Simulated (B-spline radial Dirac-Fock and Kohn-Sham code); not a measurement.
# Rf⁶²⁺: scattering cross sections and density moments

System: Rf⁶²⁺, [Kr] 4d6 (predicted ground configuration).

Method: relativistic Hartree-Fock (Dirac-Fock) wave functions, averaged over the configuration. Computed with a radial B-spline solver.

| Quantity | Value |
| --- | --- |
| Sum of ⟨r⟩ | 6.157 bohr |
| Sum of ⟨r²⟩ | 1.389 bohr² |
| Sum of ⟨1/r⟩ | 863.13 per bohr |
| Langevin diamagnetic susceptibility | -1.10 × 10⁻⁶ cm³/mol |
| Lamb shielding (α²/3)Σ⟨1/r⟩ | 15320 ppm |

Coherent scattering is the Thomson cross section weighted by f₀², without anomalous dispersion; incoherent scattering is Klein-Nishina weighted by S. The Lamb formula is the non-relativistic shielding expression. Electron correlation is left out. A dash stands where the photon energy is too low for the impulse approximation behind that column.

```csv
hν (keV),coherent (b),incoherent (b),incoherent per electron (b)
1,1172,–,–
2,1166,–,–
5,1129,–,–
8.0478,1064,–,–
17.4793,787.7,–,–
30,496.3,6.923,0.165
500,6.625,11.25,0.268
1000,1.814,8.583,0.204
```

Incoherent scattering overtakes coherent scattering between 30 and 500 keV.
